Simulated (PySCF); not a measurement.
Molecule: SMILES C=Cc1ccccn1, C$_{7}$H$_{7}$N.

Geometry:
| atom | x (Å) | y (Å) | z (Å) |
| --- | --- | --- | --- |
| C1 | 2.853 | 0.095 | 0.434 |
| C2 | 1.825 | -0.689 | 0.095 |
| C3 | 0.430 | -0.226 | 0.030 |
| C4 | -0.592 | -1.117 | -0.333 |
| C5 | -1.904 | -0.658 | -0.387 |
| C6 | -2.160 | 0.675 | -0.080 |
| C7 | -1.076 | 1.485 | 0.270 |
| N8 | 0.175 | 1.056 | 0.324 |
| H9 | 2.681 | 1.146 | 0.683 |
| H10 | 3.874 | -0.291 | 0.471 |
| H11 | 1.992 | -1.742 | -0.154 |
| H12 | -0.350 | -2.156 | -0.567 |
| H13 | -2.716 | -1.334 | -0.666 |
| H14 | -3.172 | 1.084 | -0.108 |
| H15 | -1.240 | 2.541 | 0.518 |

Geometry PBE0-D3(BJ)/def2-SVP throughout; GIAO in PySCF, gas phase, one conformer, non-relativistic; equivalent atoms averaged; basis pcSseg-1.

For orientation, BLYP gives these absolute shieldings σ: C3 17.1, C5 36.1, C6 49.6, C1 49.9, N8 -83.6, H9 24.22, H14 24.61, H12 24.65, H11 24.85 ppm.

A run gave: C3 24.9, C5 42.5, C6 57.5, C1 55.3, N8 -78.9, H9 23.90, H14 24.23, H12 24.30, H11 24.58 ppm (absolute shieldings σ).

Task: Which functional was used in that run?
A. PBE0
B. BHandHLYP
C. B97-2
D. B97-D
E. B3LYP

Result: A. N8 tells them apart best: PBE0 gives -78.9, B97-2 gives -72.2, BHandHLYP gives -87.7, B97-D gives -67.2, B3LYP gives -85.9 ppm.

Wall times with 15 atoms in the input: B3LYP/pcSseg-1 NMR shielding, 15 s; B97-2/pcSseg-1 NMR shielding, 17 s; PBE0/pcSseg-1 NMR shielding, 20 s; BLYP/pcSseg-1 NMR shielding, 23 s; B97-D/pcSseg-1 NMR shielding, 23 s; BHandHLYP/pcSseg-1 NMR shielding, 30 s. They ran on one thread (processor not recorded). Each time covers all that its run computed.
